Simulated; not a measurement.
`C[SiH]([NH])O` radical. The species carries charge 0 and has multiplicity 2.

Z-matrix (Å, degrees):
```
C
Si 1 1.857
H 1 1.092 2 110.7
H 1 1.092 2 111.1 3 120.9
H 1 1.093 2 109.8 3 -119.3
N 2 1.747 1 114.3 3 -55.9
O 2 1.642 1 106.5 3 64.5
H 2 1.496 1 111.4 3 -174.3
H 6 1.022 2 114.1 1 -54.8
H 7 0.958 2 116.9 1 -163.0
```

(1) List the harmonic frequencies (cm⁻¹, unscaled) at PBE0-D4/def2-TZVP. (Estimate.)

(2) Is this a minimum?

(3) Give the ideal-gas thermochemistry at 298.15 K and 1 bar (rigid rotor, harmonic oscillator; point group C1, symmetry number 1).

Results:

(1) The program gave: 140, 181, 189, 262, 302, 334, 634, 678, 739, 740, 771, 833, 860, 912, 963, 1272, 1444, 1448, 2157, 3054, 3141, 3145, 3495, 3922.

(2) Yes, all 24 modes are real.

(3) Zero-point energy 189.1 kJ/mol; H(298) − E = 209.2 kJ/mol; entropy 331.8 J/(mol·K), of which translation 162.9, rotation 105.5, vibration 57.7, electronic 5.8; G(298) − E = 110.3 kJ/mol.

Wall-clock times of runs on this molecule (10 atoms): PBE0-D4/def2-TZVP relaxation, 26 s; PBE0-D4/def2-TZVP vibrational analysis, 1.8 min. They ran on 4 threads of Arm Neoverse V1. The hosts were shared with other jobs. The program was a development build.
